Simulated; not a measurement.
`C[O][Ga]([NH2])[F]` + `S[Si]S` → `C[O][Ga]([F])[SH]` + `N[Si]S`  (redistribution)

Isolated molecules relaxed with PBE0-D4/def2-TZVP; ΔE leaves out vibrations. CBS: MP2 limit from def2 TZ/QZ plus the TZ coupled-cluster correction, frozen cores. This one scheme is used for every species. DFT in def2-TZVPP. B3LYP here is the variant with VWN-RPA as its local correlation; programs differ in this. For Ga outer-core shells are correlated without core-valence functions, which leaves a few kJ/mol of doubt a bond. Scalar relativity is left out up to krypton. One conformer a species, not always the lowest.

```csv
species,B3LYP-D4 energy (Eh)
`C[O][Ga]([NH2])[F]`,-2196.05550
`S[Si]S`,-1087.21136
`C[O][Ga]([F])[SH]`,-2538.91413
`N[Si]S`,-744.37437
```

Question: Work out ΔE.

Answer: ΔE = (-2538.91413) + (-744.37437) − (-2196.05550) − (-1087.21136) = -0.02164 Eh = -56.8 kJ/mol. CCSD(T)/CBS gives -53.2 kJ/mol.

Largest T1 diagnostic among the species: 0.015.

In def2-TZVPP, CCSD(T) changes the Hartree–Fock value by +10.0 kJ/mol (the triples alone add +1.7 kJ/mol) and MP2 changes it by +11.2 kJ/mol.

Wall-clock times of runs on species here: PBE0-D4/def2-TZVP vibrational analysis (3 runs), 22 to 81 s each. They ran on 2 to 4 threads of AMD EPYC 7R13 or Arm Neoverse V2 (where recorded), plus one NVIDIA H100 GPU for one of the runs. Some shared hosts and GPUs; development build.
